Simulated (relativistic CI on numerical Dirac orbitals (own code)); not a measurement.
## Radial parameters of Cm³⁺

Computed by Dirac-Coulomb-Breit CI, separate exchange-only KLI orbitals for each configuration, model QED (radiative potential, 1s self-energy scaled to tabulated hydrogen-like ionisation energies), valence Slater integrals scaled by 0.85, P86 correlation energy added to each configuration (own radial code, finite nucleus).

Slater integrals F^k, G^k are unscaled and averaged over j, outside the closed core [Rn]; ζ comes from projecting the Hamiltonian with its Breit term on Σ l·s of the shell.

- 5f⁷: F^2(5f,5f) = 81987, F^4(5f,5f) = 53347, F^6(5f,5f) = 39087, ζ(5f) = 2875.7 cm⁻¹; <r>(5f) = 1.208, <r^2>(5f) = 1.763 (bohr units).
- 5f⁶7s: F^2(5f,5f) = 85623, F^4(5f,5f) = 55993, F^6(5f,5f) = 41127, ζ(5f) = 3083.9, G^3(5f,7s) = 5245 cm⁻¹; <r>(5f) = 1.165, <r^2>(5f) = 1.623, <r>(7s) = 3.068, <r^2>(7s) = 10.44 (bohr units).
- 5f⁵7s²: F^2(5f,5f) = 89094, F^4(5f,5f) = 58530, F^6(5f,5f) = 43090, ζ(5f) = 3285.3 cm⁻¹; <r>(5f) = 1.126, <r^2>(5f) = 1.502 (bohr units).

Correlation outside the listed configurations is missing or only estimated: errors of thousands of cm⁻¹ between configurations and terms are usual at this charge. Rates and lifetimes follow the computed energies and can be off by large factors. The fine structure of a lone outer electron comes out too small, for d and f at times inverted, and misplaced configurations move strength between like terms.

Averages of the first 4 configurations, taken without configuration mixing, which lowers the lowest level and can move excited configurations by several eV; other configurations of the list can lie among them:

```
Configuration  Parity  States  Average energy above the lowest level (eV)
          5f⁷     odd    3432                                         8.6
        5f⁶7s    even    6006                                        17.1
       5f⁵7s²     odd    2002                                        30.7
        5f⁶8s    even    6006                                        30.2
```

Time and hardware: a run of the calculation behind this took 1.2 s of wall time on one thread (processor not recorded).
